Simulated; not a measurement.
Relaxation of [W(O)2F]+ (multiplicity 3). Method: B3LYP (VWN5)/def2-TZVP with def2 ECPs, unrestricted.

Input:
```yaml
crystal:
  periodic: [false, false, false]
  atoms:
    - { symbol: W, position_ang: [0.1458, 0.3566, 0.2545] }
    - { symbol: O, position_ang: [1.487, -0.3868, -0.5894] }
    - { symbol: O, position_ang: [-0.596, -0.8144, 1.3332] }
    - { symbol: F, position_ang: [-1.0369, 0.8446, -0.9983] }
basis:
  gaussian: { orbitals: def2-TZVP }
hamiltonian:
  xc: b3lyp5
total_charge: 1
magnetization:
  spin_polarized: true
  initial_magnetization: 2
relax:
  f_tol: 0.004
  max_steps: 150
  escape_saddle: false
```

Output:

```
[...]
mean field: 0.58 GiB planned
mean field -8628.02356261 eV, -317.0740176416 hartree, gradient 2.1e-5 eV, S^2 2.037731; 0 other end points of the search recorded, 0 dependent functions left out
the calculation of the forces begins
reference -8628.02376494 eV, -317.0740250770 hartree; 20, 18 occupied and 113, 115 virtual orbitals, 851 factors
relax step   6: F+E_penalty+E_count = -8628.02356261 eV  Δ(F+E_penalty+E_count) = -1.370e-4 eV  max|allowed force component| = 7.308e-2 eV/Å  Δτ_max = 0.0019 Å  (53 SCF iters, accepted)
these checks for a lower state are left out or cut short: starts, cluster_reference, orbital_swaps, neighbouring_geometries, increment
integrals: 0.05 GiB planned
851 factors; their error is unknown
mean field: 0.58 GiB planned
mean field -8628.02377795 eV, -317.0740255552 hartree, gradient 2.6e-5 eV, S^2 2.037518; 0 other end points of the search recorded, 0 dependent functions left out
the calculation of the forces begins
reference -8628.02398028 eV, -317.0740329907 hartree; 20, 18 occupied and 113, 115 virtual orbitals, 851 factors
relax step   7: F+E_penalty+E_count = -8628.02377795 eV  Δ(F+E_penalty+E_count) = -2.153e-4 eV  max|allowed force component| = 9.059e-2 eV/Å  Δτ_max = 0.0022 Å  (53 SCF iters, accepted)
these checks for a lower state are left out or cut short: starts, cluster_reference, orbital_swaps, neighbouring_geometries, increment
integrals: 0.05 GiB planned
851 factors; their error is unknown
mean field: 0.58 GiB planned
mean field evaluation 96: about -8628.0253 eV, gradient 6.3e-3 eV
mean field -8628.02534919 eV, -317.0740832971 hartree, gradient 1.1e-5 eV, S^2 2.036040; 0 other end points of the search recorded, 0 dependent functions left out
the calculation of the forces begins
reference -8628.02555156 eV, -317.0740907341 hartree; 20, 18 occupied and 113, 115 virtual orbitals, 851 factors
relax step   8: F+E_penalty+E_count = -8628.02534919 eV  Δ(F+E_penalty+E_count) = -1.571e-3 eV  max|allowed force component| = 2.307e-1 eV/Å  Δτ_max = 0.0127 Å  (53 SCF iters, accepted)
these checks for a lower state are left out or cut short: starts, cluster_reference, orbital_swaps, neighbouring_geometries, increment
integrals: 0.05 GiB planned
851 factors; their error is unknown
mean field: 0.58 GiB planned
mean field -8628.02938546 eV, -317.0742316273 hartree, gradient 1.3e-5 eV, S^2 2.032255; 0 other end points of the search recorded, 0 dependent functions left out
the calculation of the forces begins
reference -8628.02958792 eV, -317.0742390674 hartree; 20, 18 occupied and 113, 115 virtual orbitals, 851 factors
relax step   9: F+E_penalty+E_count = -8628.02938546 eV  Δ(F+E_penalty+E_count) = -4.036e-3 eV  max|allowed force component| = 2.906e-1 eV/Å  Δτ_max = 0.0163 Å  (55 SCF iters, accepted)
these checks for a lower state are left out or cut short: starts, cluster_reference, orbital_swaps, neighbouring_geometries, increment
integrals: 0.05 GiB planned
851 factors; their error is unknown
mean field: 0.58 GiB planned
mean field -8628.03194651 eV, -317.0743257442 hartree, gradient 3.7e-5 eV, S^2 2.029306; 0 other end points of the search recorded, 0 dependent functions left out
the calculation of the forces begins
reference -8628.03214896 eV, -317.0743331841 hartree; 20, 18 occupied and 113, 115 virtual orbitals, 851 factors
relax step  10: F+E_penalty+E_count = -8628.03194651 eV  Δ(F+E_penalty+E_count) = -2.561e-3 eV  max|allowed force component| = 2.031e-1 eV/Å  Δτ_max = 0.0124 Å  (54 SCF iters, accepted)
these checks for a lower state are left out or cut short: starts, cluster_reference, orbital_swaps, neighbouring_geometries, increment
integrals: 0.05 GiB planned
851 factors; their error is unknown
mean field: 0.58 GiB planned
mean field evaluation 128: about -8628.0352 eV, gradient 2.0e-5 eV
mean field -8628.03519518 eV, -317.0744451307 hartree, gradient 2.0e-5 eV, S^2 2.021756; 0 other end points of the search recorded, 0 dependent functions left out
the calculation of the forces begins
reference -8628.03539774 eV, -317.0744525743 hartree; 20, 18 occupied and 113, 115 virtual orbitals, 851 factors
relax step  11: F+E_penalty+E_count = -8628.03519518 eV  Δ(F+E_penalty+E_count) = -3.249e-3 eV  max|allowed force component| = 3.145e-1 eV/Å  Δτ_max = 0.0279 Å  (58 SCF iters, accepted)
these checks for a lower state are left out or cut short: starts, cluster_reference, orbital_swaps, neighbouring_geometries, increment
integrals: 0.05 GiB planned
851 factors; their error is unknown
mean field: 0.58 GiB planned
mean field -8628.03760746 eV, -317.0745337804 hartree, gradient 2.7e-5 eV, S^2 2.021611; 0 other end points of the search recorded, 0 dependent functions left out
the calculation of the forces begins
reference -8628.03781007 eV, -317.0745412258 hartree; 20, 18 occupied and 113, 115 virtual orbitals, 851 factors
relax step  12: F+E_penalty+E_count = -8628.03760746 eV  Δ(F+E_penalty+E_count) = -2.412e-3 eV  max|allowed force component| = 1.698e-1 eV/Å  Δτ_max = 0.0097 Å  (54 SCF iters, accepted)
these checks for a lower state are left out or cut short: starts, cluster_reference, orbital_swaps, neighbouring_geometries, increment
integrals: 0.05 GiB planned
851 factors; their error is unknown
mean field: 0.58 GiB planned
mean field -8628.03897651 eV, -317.0745840920 hartree, gradient 1.0e-5 eV, S^2 2.019081; 0 other end points of the search recorded, 0 dependent functions left out
the calculation of the forces begins
reference -8628.03917928 eV, -317.0745915436 hartree; 20, 18 occupied and 113, 115 virtual orbitals, 851 factors
relax step  13: F+E_penalty+E_count = -8628.03897651 eV  Δ(F+E_penalty+E_count) = -1.369e-3 eV  max|allowed force component| = 2.776e-2 eV/Å  Δτ_max = 0.0195 Å  (57 SCF iters, accepted)
these checks for a lower state are left out or cut short: starts, cluster_reference, orbital_swaps, neighbouring_geometries, increment
integrals: 0.05 GiB planned
851 factors; their error is unknown
mean field: 0.58 GiB planned
mean field -8628.03905503 eV, -317.0745869774 hartree, gradient 2.6e-5 eV, S^2 2.019955; 0 other end points of the search recorded, 0 dependent functions left out
the calculation of the forces begins
reference -8628.03925777 eV, -317.0745944280 hartree; 20, 18 occupied and 113, 115 virtual orbitals, 851 factors
relax step  14: F+E_penalty+E_count = -8628.03905503 eV  Δ(F+E_penalty+E_count) = -7.852e-5 eV  max|allowed force component| = 2.785e-2 eV/Å  Δτ_max = 0.0048 Å  (58 SCF iters, accepted)
these checks for a lower state are left out or cut short: starts, cluster_reference, orbital_swaps, neighbouring_geometries, increment
integrals: 0.05 GiB planned
851 factors; their error is unknown
mean field: 0.58 GiB planned
mean field -8628.03907255 eV, -317.0745876214 hartree, gradient 2.4e-5 eV, S^2 2.019659; 0 other end points of the search recorded, 0 dependent functions left out
the calculation of the forces begins
reference -8628.03927530 eV, -317.0745950720 hartree; 20, 18 occupied and 113, 115 virtual orbitals, 851 factors
relax step  15: F+E_penalty+E_count = -8628.03907255 eV  Δ(F+E_penalty+E_count) = -1.752e-5 eV  max|allowed force component| = 4.988e-3 eV/Å  Δτ_max = 0.0010 Å  (55 SCF iters, accepted)
these checks for a lower state are left out or cut short: starts, cluster_reference, orbital_swaps, neighbouring_geometries, increment
integrals: 0.05 GiB planned
851 factors; their error is unknown
mean field: 0.58 GiB planned
mean field evaluation 160: about -8628.0120 eV, gradient 1.8e-1 eV
mean field -8628.03907339 eV, -317.0745876520 hartree, gradient 3.2e-5 eV, S^2 2.019617; 0 other end points of the search recorded, 0 dependent functions left out
the calculation of the forces begins
reference -8628.03927613 eV, -317.0745951028 hartree; 20, 18 occupied and 113, 115 virtual orbitals, 851 factors
relax step  16: F+E_penalty+E_count = -8628.03907339 eV  Δ(F+E_penalty+E_count) = -8.332e-7 eV  max|allowed force component| = 1.042e-3 eV/Å  Δτ_max = 0.0003 Å  (42 SCF iters, accepted)
integrals: 0.05 GiB planned
851 factors; their error is unknown
mean field: 0.58 GiB planned
mean field evaluation 192: about -8628.0391 eV, gradient 2.7e-4 eV
mean field -8628.03907339 eV, -317.0745876520 hartree, gradient 3.2e-5 eV, S^2 2.019617; 5 other end points of the search recorded, 0 dependent functions left out
the calculation of the forces begins
reference -8628.03927613 eV, -317.0745951028 hartree; 20, 18 occupied and 113, 115 virtual orbitals, 851 factors
Total energy: -8628.03927613 eV, -317.0745951028 hartree
Atom 0 at     0.060784     0.274634     0.131502 Å, force    -0.000284     0.000393    -0.001042 eV/Å
Atom 1 at     1.480497    -0.399213    -0.477793 Å, force    -0.000031     0.000085     0.000085 eV/Å
Atom 2 at    -0.462275    -0.876529     1.432883 Å, force    -0.000234     0.000027     0.000020 eV/Å
Atom 3 at    -1.079105     1.001108    -1.086592 Å, force     0.000550    -0.000505     0.000938 eV/Å
Dipole moment:    -0.018556     0.257331     0.270662 e Å
```

Vibrations at the relaxed geometry, end of the output:

```
these checks for a lower state are left out or cut short: stability, starts, cluster_reference, orbital_swaps, neighbouring_geometries, increment
integrals: 0.05 GiB planned
851 factors; their error is unknown
mean field: 0.58 GiB planned
mean field -8628.03899779 eV, -317.0745848739 hartree, gradient 2.8e-6 eV, S^2 2.019632; 0 other end points of the search recorded, 0 dependent functions left out
the calculation of the forces begins
reference -8628.03920080 eV, -317.0745923344 hartree; 20, 18 occupied and 113, 115 virtual orbitals, 851 factors
Total energy: -8628.03925823 eV, -317.0745944448 hartree
Atom 0 at     0.060784     0.274633     0.131502 Å, force    -0.000380     0.000357    -0.001717 eV/Å
Atom 1 at     1.480497    -0.399213    -0.477793 Å, force     0.000111    -0.000007     0.000452 eV/Å
Atom 2 at    -0.462275    -0.876529     1.432883 Å, force    -0.000141     0.000010     0.000084 eV/Å
Atom 3 at    -1.079105     1.001108    -1.086592 Å, force     0.000410    -0.000360     0.001181 eV/Å
Dipole moment:    -0.018557     0.257330     0.270663 e Å
Vibrations: 121.48 183.41 225.31 543.98 762.41 1008.19 cm⁻¹, zero-point energy 0.176354 eV
```

Outcome: the intended bonds are there, in a shape that is pyramidal, angles summing to 344°; minimum. Spin–orbit coupling is left out, which matters for heavy atoms. At this level the state lies 175.7 kJ/mol above the end found at multiplicity 1. <S²> = 2.02. Bonds are judged by distance (1.2 times the sum of covalent radii, 1.32 for bridging hydrogen, 1.5 where pieces are held stiffly; atoms across a flat four-ring of two O, N, S or halogen bridges, and doubly bridged s-block atoms, are not joined).
